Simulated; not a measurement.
H, configuration 1s1 (the NIST ground configuration).

Calculated with a radial shooting solver on a logarithmic mesh with Libxc functionals: non-relativistic Kohn-Sham, r2SCAN, spin-unpolarised, spherical densities, point nucleus; meta-GGA in the generalised Kohn-Sham scheme; without spin polarisation the odd electron is poorly described.

Energy parts (hartree):
| part | energy |
|---|---|
| total | -0.45286 |
| kinetic | 0.44108 |
| electron-nucleus | -0.93854 |
| Hartree | 0.28910 |
| exchange-correlation | -0.24450 |

Orbitals (lengths in bohr, moments of r in powers of bohr; r(max) is where P^2 peaks; r(90%) holds 90 % of the orbital's charge):
| orbital | occ. | eigenvalue (hartree) | <r> | r(90%) | r(max) |
|---|---|---|---|---|---|
| 1s | 1 | -0.24440 | 1.634 | 2.94 | 1.041 |

The highest occupied level is 1s at -6.650 eV. For comparison, the ionisation energy in NIST's Atomic Spectra Database is 13.598 eV (theoretical). In exact Kohn-Sham theory the highest level is minus the ionisation energy, but local and semilocal functionals leave it too shallow, through self-interaction and a potential that decays too fast; potentials with the right tail come closer. Virial ratio -V/T = 2.02672. The electron density at the nucleus is 0.2835 e/bohr^3.

Timing: the run behind this needed 3.8 s (wall time) on one thread (processor not recorded).
